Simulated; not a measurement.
The numbers below are computed, except where a source is named.
Species: Bk III. Configuration: [Rn] 5f8 7s1 (not the ground configuration). Level of theory: scalar-relativistic Kohn-Sham, LDA (Slater exchange, Perdew-Wang correlation), spin-unpolarised, spherical densities, point nucleus (a radial shooting solver on a logarithmic mesh with Libxc functionals).

Unscreened Slater integrals over Kohn-Sham orbitals (eV).

integral     value
F0(7s,7s)   7.6595
F0(7s,5f)   9.6039
G3(7s,5f)  0.61748
F0(7s,6p)   9.2398
G1(7s,6p)   1.0507
F0(7s,6s)   9.4941
G0(7s,6s)  0.42415
F0(5f,5f)   21.245
F2(5f,5f)   10.486
F4(5f,5f)   6.8235
F6(5f,5f)   5.0014
F0(5f,6p)   16.902
F2(5f,6p)   7.4655
G2(5f,6p)   4.9226
G4(5f,6p)   3.6277
F0(5f,6s)   19.570
G3(5f,6s)   6.1576
F0(6p,6p)   14.979
F2(6p,6p)   8.1877
F0(6p,6s)   16.431
G1(6p,6s)   10.083
F0(6s,6s)   18.635

Derived for the open shells (J is the average intra-shell exchange parameter used in DFT+U). 5f: F4/F2 = 0.651, F6/F2 = 0.477, J = (286 F2 + 195 F4 + 250 F6)/6435 = 0.8671 eV.

Cost: the run behind this took 0.27 s on one thread (processor not recorded).
